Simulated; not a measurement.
CH5FO2Si can be A, `C[Si](O)(O)F`, or B, `OC[SiH](O)F`.

Calculated with an electronic-structure code (gas phase, PBE0-D4/def2-TZVP geometries, no zero-point term in ΔE). CCSD(T)/CBS is the MP2 limit (def2-TZVPP, def2-QZVPP) plus CCSD(T) − MP2 in def2-TZVPP, frozen cores. This one scheme is used for every species. DFT in def2-TZVPP. B3LYP here is the variant with VWN-RPA as its local correlation; programs differ in this. Each species was taken in one conformer, which may not be the lowest.

A:

```xyz
10

C     0.251   -1.228    0.610
Si    0.099    0.404   -0.223
O    -0.143    0.149   -1.810
O    -1.117    1.349    0.329
F     1.455    1.222    0.017
H     1.053   -1.815    0.159
H    -0.680   -1.791    0.518
H     0.475   -1.105    1.672
H    -0.460    0.884   -2.338
H    -0.934    1.932    1.067
```

B:

```xyz
10

O    -1.5073   -0.3718    0.6755
C    -0.1001   -0.4264    0.9378
Si    0.7879    0.3781   -0.5039
O     0.3139   -0.3208   -1.8976
F     0.3229    1.9132   -0.4710
H    -1.7885    0.5445    0.7489
H     0.1600   -1.4864    1.0041
H     0.1494    0.0189    1.9093
H     2.2647    0.3564   -0.4733
H    -0.6031   -0.6057   -1.9299
```

**Question.** Which is lower in electronic energy at CCSD(T)/CBS, and by how much? (An estimate is asked.)

**Answer.** The program gave: A, by 241.7 kJ/mol.

**Question.** Give E(B) − E(A) in kJ/mol with B3LYP, HF/def2-TZVPP, LDA (SPW92), CCSD/def2-TZVPP, PBE-D4, B3LYP-D4, r2SCAN-D4. (Best estimate.)

**Answer.** The calculation gave: B3LYP 233.5, HF/def2-TZVPP 245.5, LDA (SPW92) 230.1, CCSD/def2-TZVPP 241.2, PBE-D4 224.3, B3LYP-D4 234.3, r2SCAN-D4 241.6. None reverses the order clearly.

**Question.** Does the order hold for the free energy at 298.15 K (harmonic terms from PBE0-D4)? (Estimate.)

**Answer.** The calculation gave: Yes: G(B) − G(A) = +240.8 kJ/mol, for one conformer each. Modes under 60 cm⁻¹, often nearly free rotors, make the harmonic entropy too high.

Largest T1 diagnostic: 0.011.

From BLYP to BHLYP (50 % exact exchange), in def2-TZVPP and without D4, E(B) − E(A) moves by +17.4 kJ/mol. Leaving LDA and LC-ωPBE aside and taking each functional with its dispersion term where it has one, the values, not all of them listed here, spread over 23.8 kJ/mol, from revPBE-D4 to r2SCAN0-D4. LDA lies +6.3 kJ/mol from PBE without D4.

Wall-clock times of runs on species here (10 atoms): revPBE-D4/def2-TZVPP single point (2 runs), 1.3 to 3.6 s each on 2 to 4 threads; r2SCAN0-D4/def2-TZVPP single point (2 runs), 2.8 to 8.5 s each on 2 to 4 threads; CCSD(T)/def2-QZVPP single point, 20 s on one NVIDIA H100 GPU, with 2 threads; PBE0-D4/def2-TZVP vibrational analysis (2 runs), 91 s to 1.8 min each on 2 to 4 threads, plus one NVIDIA H100 GPU for one of the runs. The processor was AMD EPYC 7R13 (where recorded). Some hosts and some GPUs were shared, so the times are rough. The program was a development build.
